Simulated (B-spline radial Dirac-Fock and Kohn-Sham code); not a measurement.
# Bh⁶⁹⁺: scattering cross sections and density moments

System: bohrium as Bh⁶⁹⁺, configuration [Kr] 4d2 (predicted ground configuration).

The run's input, task.json:

```json
{"items": [{
  "Z": 107,
  "q": 69,
  "cfg": [[1, 0, 2], [2, 0, 2], [2, 1, 6], [3, 0, 2], [3, 1, 6], [3, 2, 10], [4, 0, 2], [4, 1, 6], [4, 2, 2]],
  "A": 270,
  "rrms": 5.9733,
  "do": ["scatter"],
  "s": [0.0, 0.05, 0.1, 0.15, 0.2, 0.25, 0.3, 0.35, 0.4, 0.45, 0.5, 0.6, 0.7, 0.8, 0.9, 1.0, 1.1, 1.2, 1.4, 1.6, 1.8, 2.0, 2.5, 3.0, 3.5, 4.0, 5.0, 6.0],
  "pz": [0, 0.1, 0.2, 0.3, 0.4, 0.5, 0.6, 0.8, 1.0, 1.2, 1.4, 1.6, 1.8, 2.0, 2.5, 3.0, 4.0, 5.0, 7.0, 10.0, 15.0, 20.0, 30.0, 40.0, 60.0, 100.0],
  "hv_scatter": [1000, 5000, 17479.3, 30000, 50000, 200000, 500000, 1000000]
}]}
```

Launch: `python xray_run.py task.json out`

Level of theory: Dirac-Fock orbitals of the configuration average with a finite nucleus; a B-spline atomic structure program.

| Item | Value |
| --- | --- |
| Sum of ⟨r⟩ | 4.863 bohr |
| Sum of ⟨r²⟩ | 0.9694 bohr² |
| Sum of ⟨1/r⟩ | 894.30 per bohr |
| Langevin diamagnetic susceptibility | -0.768 × 10⁻⁶ cm³/mol |
| Lamb shielding (α²/3)Σ⟨1/r⟩ | 15870 ppm |

Coherent scattering is the Thomson cross section weighted by f₀², without anomalous dispersion; incoherent scattering is Klein-Nishina weighted by S. The Lamb formula is the non-relativistic shielding expression. Electron correlation is left out. A dash stands where the photon energy is too low for the impulse approximation behind that column.

```
hν (keV)  coherent (b)  incoherent (b)  incoherent per electron (b)
       1         959.4               –                            –
       5         932.1               –                            –
 17.4793         699.5               –                            –
      30         468.9           5.626                        0.148
      50         270.8           8.437                        0.222
     200         34.35           12.10                        0.318
     500         6.941           10.06                        0.265
    1000         1.923           7.723                        0.203
```

Incoherent scattering overtakes coherent scattering between 200 and 500 keV.

Values without a named source are computed, but for edge energies of neutral atoms, which are taken from tables.
